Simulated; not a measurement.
Geometry optimisation, RKS BHLYP/6-31G*.

Input:

```yaml
crystal:
  periodic: [false, false, false]
  atoms:
    - { symbol: O, position_ang: [-1.39831, -0.26478, 0.6773] }
    - { symbol: C, position_ang: [-0.18728, -0.05639, 0.06966] }
    - { symbol: O, position_ang: [0.76572, -0.93948, 0.579] }
    - { symbol: B, position_ang: [0.13049, 1.101, -0.69506] }
    - { symbol: Cl, position_ang: [0.5688, 2.69076, -0.84684] }
    - { symbol: H, position_ang: [-1.2339, -0.84403, 1.43326] }
    - { symbol: H, position_ang: [1.5736, -0.90234, 0.06141] }
basis:
  gaussian: { orbitals: "6-31G*" }
hamiltonian:
  xc: { name: BHLYP }
relax:
  f_tol: 0.015
  max_steps: 40
```

Run as:

```bash
$ dft run input.yaml --threads 1 --pin off --max-ram 2048MiB --backend cpu --events-out ev --progress --plain --runs-dir out
```

Question: Where does it end, and by what steps?

Answer: The run ended unconverged. The force dipped under the threshold on the way, but the program's further checks kept it going. After 39 steps the energy has fallen by 0.431 eV; O3 moved furthest, 0.72 Å.

| step | energy less start (eV) | largest force component (eV/Å) | accepted |
| --- | --- | --- | --- |
| 0 | 0.0000 | 2.128 | yes |
| 2 | -0.1411 | 4.110 | no |
| 4 | -0.3248 | 0.620 | yes |
| 6 | -0.3889 | 0.687 | yes |
| 8 | -0.2223 | 2.469 | no |
| 10 | -0.4168 | 0.068 | yes |
| 12 | -0.4185 | 0.078 | yes |
| 14 | -0.4193 | 0.054 | yes |
| 16 | -0.4206 | 0.125 | yes |
| 18 | -0.4216 | 0.066 | yes |
| 20 | -0.4228 | 0.091 | yes |
| 22 | -0.4238 | 0.045 | yes |
| 24 | -0.4247 | 0.047 | yes |
| 26 | -0.4269 | 0.131 | yes |
| 28 | -0.4281 | 0.065 | yes |
| 30 | -0.4282 | 0.185 | no |
| 32 | -0.4303 | 0.019 | yes |
| 34 | -0.4264 | 0.484 | no |
| 36 | -0.4307 | 0.005 | yes |
| 38 | -0.4309 | 0.065 | yes |
| 39 | -0.4309 | 0.054 | yes |

```xyz
7
Properties=species:S:1:pos:R:3
O -1.268 -0.411 0.615
C -0.074 -0.039 0.056
O 0.856 -1.031 -0.133
B 0.144 1.254 -0.407
Cl 0.365 2.783 -1.085
H -1.149 -0.590 1.552
H 1.346 -1.183 0.679
```

Time of the run: 5.1 min on 1 thread of Intel(R) Xeon(R) Processor @ 2.50GHz (Skylake/Cascade Lake), on a shared host, peak memory 0.17 GiB.
